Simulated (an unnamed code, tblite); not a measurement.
Cost and result up the ladder for Ti(SMe)F3 (CH3F3STi) (9 atoms). The state is a singlet with charge 0. Geometry: PBE0-D4/def2-SVP.

| atom | x (Å) | y (Å) | z (Å) |
| --- | --- | --- | --- |
| Ti1 | 1.262 | 0.443 | -0.667 |
| S2 | 0.450 | -0.045 | 1.375 |
| C3 | -1.231 | -0.446 | 0.769 |
| H4 | -1.715 | 0.442 | 0.341 |
| H5 | -1.812 | -0.787 | 1.637 |
| H6 | -1.199 | -1.256 | 0.026 |
| F7 | 1.050 | -0.963 | -1.665 |
| F8 | 2.918 | 0.899 | -0.487 |
| F9 | 0.278 | 1.712 | -1.329 |

The unnamed code on 2 threads of AMD EPYC 7R13 on a shared host; xTB runs through tblite. Times are rough, summed over both states, and most runs start from the orbitals of an earlier one. PBE0-D4/def2-TZVP serves as the yardstick here, not as an exact answer. The other state is a triplet.

The xTB rows come from tblite.

xTB has no spin-polarisation term.

| level | functions | vertical triplet (eV) | difference from PBE0-D4/def2-TZVP (eV) |
| --- | --- | --- | --- |
| GFN2-xTB | 37 | 3.42 | 0.27 |
| PBE0-D4/def2-TZVP | 224 | 3.15 | 0.00 |
| GFN1-xTB | 40 | 3.22 | 0.06 |
| r2SCAN-D4/def2-TZVP | 224 | 3.42 | 0.26 |
| PBE-D4/def2-TZVP (with forces) | 224 | 3.51 | 0.35 |

Problem. Estimate how long each takes.

Solution. PBE-D4/def2-TZVP (with forces) 14 s; PBE0-D4/def2-TZVP 36 s; r2SCAN-D4/def2-TZVP 38 s. On shared hardware such times vary by a factor of up to 3.

Time and hardware: AMD EPYC 7R13; r2SCAN-D4/def2-TZVP single point in the unnamed code (2 runs), 6.5 to 31 s each on 2 threads. Each time covers all that its run computed. The machines were shared, so the times are rough. The unnamed code was a development build.
